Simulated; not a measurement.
The numbers below are computed, except where a source is named.
All-electron atom: the lawrencium ion Lr90+ in [Ne] 3s2 3p1 (the NIST ground configuration).

Level of theory: scalar-relativistic Kohn-Sham, PBE, spin-polarised, spherical densities, finite nucleus; open shells are filled with parallel spins first (spin-orbit coupling, left out, can overturn this in heavy ions); Fermi nuclear charge, rms radius 5.95 fm (estimated from 0.836 A^(1/3) + 0.57 fm) (a radial shooting solver on a logarithmic mesh with Libxc functionals).

Energy parts (eV):
total: -690320.77
kinetic: 923953.68
electron-nucleus: -1650939.40
Hartree: 43158.71
exchange-correlation: -6493.76

Orbitals (lengths in bohr, moments of r in powers of bohr; r(max) is where P^2 peaks):
orbital  occ.  eigenvalue (eV)  <1/r>    r(max)
1s up       1        -163344.6  153.1  0.006491
1s down     1        -163338.5  153.1  0.006491
2s up       1        -39262.56  36.53   0.03995
2s down     1        -39257.70  36.53   0.03995
2p up       3        -33023.10  28.31   0.03537
2p down     3        -33016.54  28.31   0.03537
3s up       1        -15841.38  14.23    0.1102
3s down     1        -15817.61  14.23    0.1102
3p up       1        -14056.50  11.94    0.1140
3p down     0        -14033.03  11.94    0.1140
3d up       0        -13046.11  10.92   0.09174
3d down     0        -13026.60  10.92   0.09162
4s up       0        -8401.379  7.390    0.2211
4s down     0        -8391.073  7.388    0.2212

The highest occupied level is 3p up at -14056.5 eV. Spin moment in Bohr magnetons: 1. The electron density at the nucleus is 1.775e+07 e/bohr^3 (large components only). The density falls to 0.001 e/bohr^3 at r = 0.37 bohr. For comparison, the ionisation energy in NIST's Atomic Spectra Database is 15600 eV (theoretical). In exact Kohn-Sham theory the highest level is minus the ionisation energy, but local and semilocal functionals leave it too shallow, through self-interaction and a potential that decays too fast; potentials with the right tail come closer. Summed over all electrons, <r^2> = 0.06904 bohr^2, which gives a Langevin (diamagnetic) susceptibility term of -0.0547 x 10^-6 cm^3/mol.

Cost: the calculation behind this took 0.12 s of wall time on one thread (processor not recorded).
